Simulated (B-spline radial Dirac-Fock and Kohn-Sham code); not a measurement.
Sg⁴⁺: photoemission with 1730 eV photons

System: seaborgium as Sg⁴⁺, configuration [Rn] 5f14 6d2 (predicted ground configuration).

These are calculated numbers from a B-spline atomic structure program; the model is Dirac-Hartree-Slater photoionisation with all multipoles and Dirac-Fock thresholds. The asymmetry parameter β is from the dipole term alone. Kinetic energies are from the vacuum level. Open shells are spread statistically over j, without multiplet splitting.

| subshell | electrons | binding (eV) | kinetic (eV) | σ (kb) | β |
| --- | --- | --- | --- | --- | --- |
| N4 (4d3/2) | 4 | 1388.8 | 341.2 | 155 | -0.04 |
| N5 (4d5/2) | 6 | 1298.2 | 431.8 | 249 | 0.47 |
| N6 (4f5/2) | 6 | 837.2 | 892.8 | 422 | 0.75 |
| N7 (4f7/2) | 8 | 811.9 | 918.1 | ? | ? |
| O1 (5s) | 2 | 651.4 | 1078.6 | 9.72 | 0.93 |
| O2 (5p1/2) | 2 | 553.5 | 1176.5 | 6.89 | 0.76 |
| O3 (5p3/2) | 4 | 411.4 | 1318.6 | 37.5 | 0.97 |
| O4 (5d3/2) | 4 | 267.4 | 1462.6 | 41.8 | 0.80 |
| O5 (5d5/2) | 6 | 246.4 | 1483.6 | 62.6 | 1.22 |
| O6 (5f5/2) | 6 | 79.75 | 1650.3 | 50.3 | 1.05 |
| O7 (5f7/2) | 8 | 76.13 | 1653.9 | 63.0 | 1.08 |
| P1 (6s) | 2 | 143.3 | 1586.7 | 2.42 | 1.07 |
| P2 (6p1/2) | 2 | 108.9 | 1621.1 | 1.62 | 1.02 |
| P3 (6p3/2) | 4 | 81.75 | 1648.2 | 6.80 | 1.09 |
| P4 (6d3/2) | 0.8 | 45.79 | 1684.2 | 0.947 | 0.90 |
| P5 (6d5/2) | 1.2 | 44.13 | 1685.9 | 1.36 | 1.29 |

Question: What are σ and β for N7 (4f7/2)?

Answer: σ = 537 kb, the largest of all subshells and 33 % of the total, and β = 0.79.

Run: 5.6 s of CPU time on 1 thread of Intel(R) Xeon(R) 6975P-C (shared host), peak memory 0.49 GiB.
